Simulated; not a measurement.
The mendelevium ion Md79+, 22 electrons, occupied as [Ar] 3d4.

All-electron calculation, scalar-relativistic Kohn-Sham, LB94 model potential, spin-polarised, spherical densities, finite nucleus; open shells are filled with parallel spins first (spin-orbit coupling, left out, can overturn this in heavy ions); Fermi nuclear charge, rms radius 5.89 fm (estimated from 0.836 A^(1/3) + 0.57 fm). Program: a radial shooting solver on a logarithmic mesh with Libxc functionals.

Energy parts (eV):
| part | energy |
|---|---|
| kinetic | 983786.22 |
| electron-nucleus | -1821631.64 |
| Hartree | 79002.85 |
(The LB94 potential has no energy functional, so no total or exchange-correlation energy is given.)

Orbitals (lengths in bohr, moments of r in powers of bohr; <r^-3> diverges for s and p1/2; r(90%) holds 90 % of the orbital's charge):
orbital,occ.,eigenvalue (eV),<r^-3>,r(90%)
1s up,1,-153375.0,-,0.0221
1s down,1,-153375.8,-,0.0221
2s up,1,-35065.55,-,0.0772
2s down,1,-35065.72,-,0.0771
2p up,3,-29378.92,72660,0.0772
2p down,3,-29378.71,72720,0.0771
3s up,1,-13384.09,-,0.181
3s down,1,-13347.33,-,0.181
3p up,3,-11790.03,20280,0.190
3p down,3,-11755.00,20220,0.190
3d up,4,-10748.97,2095,0.176
3d down,0,-10714.54,2100,0.176

The highest occupied level is 3d up at -10749.0 eV. For comparison, the ionisation energy in NIST's Atomic Spectra Database is 10930 eV (theoretical). In exact Kohn-Sham theory the highest level is minus the ionisation energy, but local and semilocal functionals leave it too shallow, through self-interaction and a potential that decays too fast; potentials with the right tail come closer.

Cost: the run behind this needed 0.2 s on one thread (processor not recorded).
